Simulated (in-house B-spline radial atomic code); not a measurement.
Radial electron density of the thorium ion Th³⁺, [Rn] 5f1. Level of theory: scalar-relativistic (X2C) r2SCAN0, spin-polarised, spherical fractional occupations, Fermi nucleus of rms radius 5.7848 fm; calculated with an all-electron radial atomic-structure program (B-spline basis).

Caution: exact exchange at fractional occupations of open shells leaves self-interaction of up to several eV.

One-electron X2C: radii and densities carry no picture-change correction, so inner-shell <1/r> comes out high (for 1s by about 2 % at Z = 33, 5 % at 54, 10 % at 75, 30 % at 118) and <r> low.

Columns: r (bohr), 4πr²n(r) (electrons per bohr), bar.

```
0.000222    5.526 #
0.000277    7.333 ##
0.000344    9.603 ##
0.000429    12.56 ###
0.000533    16.27 ####
0.000664    21.02 #####
0.000826    26.93 #######
 0.00103    34.34 #########
 0.00128    43.24 ###########
 0.00159    53.84 #############
 0.00198    66.31 #################
 0.00247    80.45 ####################
 0.00307     95.3 ########################
 0.00382    110.2 ############################
 0.00476    123.5 ###############################
 0.00593    133.2 #################################
 0.00738    137.5 ##################################
 0.00918    135.2 ##################################
  0.0114    127.4 ################################
  0.0142    117.7 #############################
  0.0177    112.8 ############################
   0.022    119.5 ##############################
  0.0274    139.3 ###################################
  0.0341    163.5 #########################################
  0.0425    175.9 ############################################
  0.0529    165.6 #########################################
  0.0658      144 ####################################
  0.0819    138.5 ###################################
   0.102    157.3 #######################################
   0.127    167.3 ##########################################
   0.158    139.4 ###################################
   0.197    104.1 ##########################
   0.245    106.2 ###########################
   0.305    119.7 ##############################
   0.379    97.88 ########################
   0.472    58.59 ###############
   0.587    39.82 ##########
   0.731    34.83 #########
    0.91    25.59 ######
    1.13    15.55 ####
    1.41    10.34 ###
    1.76     7.31 ##
    2.18    4.097 #
    2.72     1.48 
    3.38   0.3328 
    4.21  0.04352 
    5.24 0.003616 
    6.53 0.0002136
```

On this grid the curve has 4 maxima, near 0.00738, 0.0425, 0.127, 0.305 bohr.

The 5f up radial function P(r) = rR(r), positive near the nucleus:

```csv
r (bohr),P
0.022,0.001516
0.0341,0.006471
0.0529,0.02474
0.0819,0.07945
0.127,0.2001
0.197,0.3507
0.305,0.3391
0.472,-0.02481
0.731,-0.5616
1.13,-0.8201
1.76,-0.6793
2.72,-0.3632
4.21,-0.1107
6.53,-0.01347
```

The calculation behind this took 0.76 s of wall time on one thread (processor not recorded).
